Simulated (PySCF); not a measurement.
Compounds:

A. SMILES C1=NC(C(C)=O)=CC=C1
B. `InChI=1S/C7H7NO/c1-3-4-5-7(6-9)8-2/h5-6H,2H2,1H3/b7-5+`
C. SMILES PC1CCCCC1

Spectrum 1. ¹³C{¹H} NMR (computed): δ 205.7 (C), 157.3 (C), 154.2 (CH), 142.8 (CH), 132.5 (CH), 127.8 (CH), 30.0 (CH3).

Spectrum 2. ¹³C{¹H} NMR (computed): δ 36.7 (CH2), 31.7 (CH), 30.9 (CH2), 30.0 (CH2).

Spectrum 3. ¹³C{¹H} NMR (computed): δ 189.7 (CH), 163.2 (CH2), 157.4 (C), 124.7 (CH), 112.5 (C), 82.1 (C), 6.6 (CH3).

PySCF 2.14.0 with density-fitted response routines calculation with shielding tensors at PBE0/pcSseg-1 (GIAO) and geometry: GFN2-xTB; non-relativistic Hamiltonian, rapidly exchanging positions averaged, no solvent, one conformer.

Referencing at the same level of theory: TMS for ¹³C (σref 186.93). Splittings of carbon signals by F and P are missing where no couplings were computed. Shifts are as computed. Against solution values, carbons near 30 ppm lie about +3 ppm off and those near 130 ppm about +5 ppm. Of 1211 compounds with measured shifts, 218 miss one by over three times the rms of a fit or turn the order of signals round; such compounds aren't used in these exercises.

Task: Match each spectrum to its structure.

Result: 1–A, 2–C, 3–B.

- Spectrum 1 (A): 7 ¹³C signals; δC 205.7 is a ketone carbonyl carbon; δC 154.2 is an aromatic CH next to a ring nitrogen.
- Spectrum 2 (C): 4 ¹³C signals; δC 36.7 is an sp3 CH2 in a ring; δC 30.9 is an sp3 CH2 in a ring.
- Spectrum 3 (B): 7 ¹³C signals; δC 189.7 is an aldehyde carbonyl carbon; δC 157.4 is an α carbon of a C=C–C=O unit.

Cost: 3 timed runs behind this (PBE0/pcSseg-1 NMR shielding; inputs of 16 to 20 atoms) took 29 s to 2.1 min of wall time each, on one thread of Arm Neoverse V1 or Intel Xeon at 2.5 GHz (where recorded). Some hosts were shared with other jobs, which can slow a run.
